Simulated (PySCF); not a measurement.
**Adding and removing an electron: InAt**

r²SCAN0; PySCF, scalar-relativistic core potentials, basis sets In def2-SVP with ECP28, At def2-SVP with ECP60. Neutral (UKS): singlet (closed shell), Re = 2.860 Å, ωe = 156 cm⁻¹, De = 3.35 eV, HOMO -6.80 eV, LUMO -1.87 eV.

InAt⁺ (UKS): doublet (π ↑), Re = 3.375 Å, ωe = 76.0 cm⁻¹. The energies at the minima are -452.79798 hartree for InAt and -452.48421 for InAt⁺.

(1) Work out the adiabatic ionisation energy, without and with harmonic zero-point energies (1 hartree = 27.2114 eV, 1 eV = 8065.5 cm⁻¹), and the change of the bond length.

These are scalar-relativistic numbers at best; spin–orbit coupling would shift them, the dissociation energy most. States were picked by a PBE0 search and need not be the measured ground states.

Results:

(1) At r²SCAN0: 0.31377 hartree = 8.538 eV between the minima; the zero-point term (76.0 − 156.0)/2 cm⁻¹ = -0.005 eV makes it 8.533 eV. Re changes by +51.5 pm against the neutral. Minus the HOMO energy is 6.80 eV, -1.74 eV from the value between the minima; self-interaction puts the Kohn–Sham level too high, less so with exact exchange. The electron leaves a π orbital, and the ion is left as a loose complex of an ion and an atom.
